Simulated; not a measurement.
# Telling isomers of BH8PSi2 apart by their spectra

These gas-phase data were calculated for one isomer of BH8PSi2 at B3LYP-D3(BJ)/def2-SVP (harmonic, unscaled wavenumbers; equilibrium rotational constants with average atomic masses):

| Property | Result |
| --- | --- |
| rotational constants | 4.892, 1.811, 1.434 GHz |
| all wavenumbers above 1500 cm⁻¹ | 2685, 2581, 2429, 2237, 2230, 2220, 2214, 2205 |

Candidates:

(1) `BP[SiH2][SiH3]`, a singlet
(2) `BP([SiH3])[SiH3]`, a singlet

Which structure fits?

Candidate (1). The band at 2429 cm⁻¹ lies where the P–H stretch is expected; (2) has no mode between 2250 and 2520 cm⁻¹.

The same quantities for all candidates:

```tsv
	rotational constants (GHz)	wavenumbers above 1500 cm⁻¹	E above the lowest, B3LYP-D3(BJ)/def2-SVP (kcal/mol)
(1)	4.892, 1.811, 1.434	2685, 2581, 2429, 2237, 2230, 2220, 2214, 2205	5.9
(2)	4.17, 2.107, 1.55	2676, 2570, 2241, 2240, 2231, 2227, 2217, 2213	0.0
```

Each candidate is one conformer. Programs: an electronic-structure code.

Cost: 4 timed runs behind this (inputs of 12 atoms) took 14 to 74 s of wall time each, on 2 threads of Intel Xeon 6975P-C (Granite Rapids). The hosts were shared, and the program was a development build.
